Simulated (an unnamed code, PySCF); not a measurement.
Noncovalent pair: H3NSe (SMILES N[SeH]) (first 5 atoms) with HF (SMILES F); geometry from B3LYP-D3(BJ)/def2-TZVP.
(charge 0, multiplicity 1):
```xyz
7

N     -1.001     0.600     0.760
Se    -0.201    -0.947     0.049
H     -0.826     1.398     0.160
H     -2.001     0.468     0.859
H     -0.929    -0.997    -1.240
F      0.079     1.034     3.150
H     -0.318     0.890     2.292
```

Interaction energies are E(AB) − E(A) − E(B) at the monomers' geometry in the complex; basis-set methods are counterpoise corrected.

Cores are frozen in the correlated methods. Filled d and f shells under p-block atoms count as core. Rows in 6-31G* carry no dispersion term and start afresh at each structure (6-31G* with six Cartesian d functions); the Pople sets are all-electron and without relativity.

Run with the unnamed code; PySCF for 6-31G* rows, the dispersion terms. Each number belongs to the level named beside it.

**Question.** One of these levels gives -477.1 meV for the interaction energy. Name it.
A) SVWN5/def2-TZVPPD
B) HF/6-31G*
C) MP2/aug-cc-pVQZ
D) PBE-D4/def2-TZVPPD

**Answer.** C, MP2/aug-cc-pVQZ. The others give -366.1 (HF/6-31G*), -704.3 (SVWN5/def2-TZVPPD), -528.7 (PBE-D4/def2-TZVPPD)
